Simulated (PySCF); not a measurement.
## Which element? Core levels with spin–orbit splitting

Each list gives some spinor energies −ε (eV) of one atom in a molecule, from two-component X2C with screened spin–orbit coupling (PySCF, all-electron basis; functional named). −ε mostly falls short of gas-phase binding energies, by a few per cent for deep levels and by more for shallow ones, less so with hybrids; a charge shifts all levels by some eV.

A (BHandHLYP, charge 0): 3s 504.4, 3d5/2 236.0, 4s 74.0, 4p1/2 47.2

B (PBE0, charge 0): 3s 247.4, 3p1/2 185.7, 3p3/2 178.7, 3d3/2 71.7, 3d5/2 70.6

C (PBE0, charge 0): 4s 743.8, 4d3/2 346.7, 4d5/2 328.3, 4f7/2 84.6

D (PBE, charge 0): 2p3/2 1399.2, 3d3/2 54.2, 3d5/2 53.4

E (PBE0, charge -1): 4p1/2 596.0, 4p3/2 504.8, 4d3/2 324.0, 4f5/2 74.4, 4f7/2 70.9, 5p1/2 68.0

F (BHandHLYP, charge 0): 2p1/2 1254.3, 2p3/2 1222.3, 3p1/2 132.3, 3p3/2 127.9

Problem. Name the element of each list.

Solution. 
A: molybdenum, in Mo(CO)6 (SMILES [O+]#[C-]->[Mo](<-[C-]#[O+])(<-[C-]#[O+])(<-[C-]#[O+])(<-[C-]#[O+])<-[C-]#[O+])
B: bromine, in `BrCI`, CH$_{2}$BrI
C: gold, in Au(pzH)Br (SMILES [Br][Au]<-[n]1ccc[nH]1)
D: selenium, in SMILES C[Se](C)=O, C$_{2}$H$_{6}$OSe
E: platinum, in [PtH(CO)3]- (SMILES [H][Pt-](<-[C-]#[O+])(<-[C-]#[O+])<-[C-]#[O+])
F: germanium, in `[O]=[Ge]`, GeO

Timing: 6 timed runs behind this (inputs of 2 to 13 atoms) took 23 s to 12 min of wall time each (median 5.3 min), on 1 to 2 threads of various AMD EPYC, Arm Neoverse and Intel Xeon processors. The hosts were shared, so the times are rough.
